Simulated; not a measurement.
Computed order of ionisation of copernicium. At each step one electron was removed from each of the four highest sub-shells of the ion before, moves of one valence electron (up to charge 6) and the configuration listed by NIST were tried, and the lowest configuration was kept. Method: scalar-relativistic Kohn-Sham, BLYP, spin-polarised, spherical densities, finite nucleus; Fermi nuclear charge, rms radius of each element as measured or else 0.836 A^(1/3) + 0.57 fm; computed with a radial shooting solver on a logarithmic mesh with Libxc functionals. Open shells are filled with parallel spins first.

| species | lowest configuration found | margin to the next tried (eV) | IE (eV) |
|---|---|---|---|
| Cn | [Rn] 5f14 6d10 7s2 | 7.953 | 12.891 |
| Cn+ | [Rn] 5f14 6d9 7s2 | 0.292 | 22.539 |
| Cn2+ | [Rn] 5f14 6d9 7s1 | 1.010 | 32.776 |
| Cn3+ | [Rn] 5f14 6d9 | 0.918 | 44.922 |
| Cn4+ | [Rn] 5f14 6d8 | 1.941 | 57.783 |
| Cn5+ | [Rn] 5f14 6d7 | 3.038 | 71.246 |
| Cn6+ | [Rn] 5f14 6d6 | 4.219 | 85.270 |
| Cn7+ | [Rn] 5f14 6d5 | 59.832 | 103.75 |
| Cn8+ | [Rn] 5f14 6d4 | 57.192 | 119.14 |
| Cn9+ | [Rn] 5f14 6d3 | 59.000 | 134.92 |
| Cn10+ | [Rn] 5f14 6d2 | 60.918 | 151.04 |
| Cn11+ | [Rn] 5f14 6d1 | 62.967 | 167.44 |
| Cn12+ | [Rn] 5f14 | 65.184 | 251.71 |
| Cn13+ | [Hg] 5f14 6p5 | 24.903 | 271.80 |

Open shells are spherical and high-spin; term and fine-structure splittings are not resolved. Spin-orbit splitting is averaged out at the scalar-relativistic level.

Time and hardware: 15 timed runs behind this took 0.44 to 5.7 s of wall time each (median 0.47 s), on one thread (processor not recorded).
